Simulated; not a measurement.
System: CH₄FSi, charge 0, doublet. CH4FSi (SMILES F[CH][SiH3], doublet).
B3LYP-D3(BJ)/def2-TZVP minimum from the program:
```
Si
H 1 1.4798
H 1 1.4829 2 110.19
H 1 1.4829 2 110.19 3 -119.17
C 1 1.8522 2 106.30 3 120.41
F 5 1.3515 1 119.37 2 -180.00
H 5 1.0846 6 111.92 1 -180.00
```
Charge 0, spin multiplicity 2.

Quantity: atomisation energy (electronic, to ground-state atoms), in kcal/mol. Open shells are spin-unrestricted; no spin-orbit coupling. CBS(X,Y): correlation extrapolated as X^-3, Hartree-Fock from the larger set. A bracket is a step between two methods taken in the basis named. Functionals run without relativity, which enters their misses. Double hybrids freeze cores in their MP2 part. '+ core + X2C': CCSD(T) terms for core correlation (cc-pwCVTZ, 1s frozen past Ne) and scalar relativity (cc-pVTZ-DK). For partners of very few electrons the exact lower level stands in for a higher one.

CCSD(T)/CBS(cc-pV(T+d)Z,cc-pV(Q+d)Z) + [CCSDT(Q) - CCSD(T)]/cc-pV(D+d)Z + core + X2C gives 526.4 kcal/mol.

**Question.** What does PBE/def2-TZVPD give here, and how do the other levels compare?

**Answer.** PBE gives 531.4 kcal/mol, 5.0 kcal/mol above it. Differences of the others: r2SCAN/def2-TZVPD 3.6; B3LYP/def2-TZVPD -1.8; wB97M-V/def2-TZVPD 0.8; B2PLYP/def2-TZVPD -6.9; CCSD(T)/CBS(cc-pV(T+d)Z,cc-pV(Q+d)Z) + core + X2C -0.5 kcal/mol. Nearer than PBE: r2SCAN/def2-TZVPD, B3LYP/def2-TZVPD, wB97M-V/def2-TZVPD, CCSD(T)/CBS(cc-pV(T+d)Z,cc-pV(Q+d)Z) + core + X2C.
